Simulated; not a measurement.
Reactions of acetylacetone (keto form), C5H8O2.

Program: an electronic-structure code. Geometries: PBE0-D4/def2-TZVP. ΔE: electronic, gas phase. CCSD(T)/CBS is the MP2 limit (def2-TZVPP, def2-QZVPP) plus CCSD(T) − MP2 in def2-TZVPP, frozen cores. This one scheme is used for every species, atoms too. For atomizations the MP2-based limit and the directly extrapolated one differ by several kJ/mol either way, and by 10 to 25 for some Ge, Se and Sn compounds, so smaller differences from it don't rank the levels. Open shells (•) are unrestricted, without spin–orbit coupling. Spin–orbit coupling would lower the free atoms: a little for C, O. Each species was taken in one conformer, which may not be the lowest.

Task: Order these by ΔE at CCSD(T)/CBS, lowest first. (Estimate.)
A. `CC(=O)CC(C)=O` + `O[Si](F)(Cl)Cl` → `CC(=O)O[Si](F)(Cl)Cl` + `CC(C)=O`
B. `CC(=O)CC(C)=O` + `O[SiH]1C=N1` → `CO[SiH]1C=N1` + `CC(=O)CC=O`
C. `CC(=O)CC(C)=O` → `CC(=O)CC=O` + `[CH2]` (triplet)
D. `CC(=O)CC(C)=O` → 5 C• + 8 H• + 2 O•
E. `CC(=O)CC(C)=O` + `C1=CCC=C1` → `CC1C=CC=C1` + `CC(=O)CC=O`
F. `CC(=O)CC(C)=O` + H₂ → `CC(C)=O` + `CC=O`
G. `CC(=O)CC(C)=O` + `OBCl` → `CC(=O)OBCl` + `CC(C)=O`

Result: F (-0.34 eV), A (-0.22 eV), G (-0.04 eV), E (+0.34 eV), B (+1.02 eV), C (+4.88 eV), D (+66.62 eV).

Largest T1 diagnostic: 0.015, for `CC(=O)CC=O`.

Wall times of runs on species here: PBE0-D4/def2-TZVP vibrational analysis (13 runs), 0.15 s to 8.7 min each. They ran on 2 to 8 threads of various AMD EPYC, Arm Neoverse and Intel Xeon processors (where recorded), plus one NVIDIA H100 GPU for one of the runs. Some shared hosts and GPUs; development build.
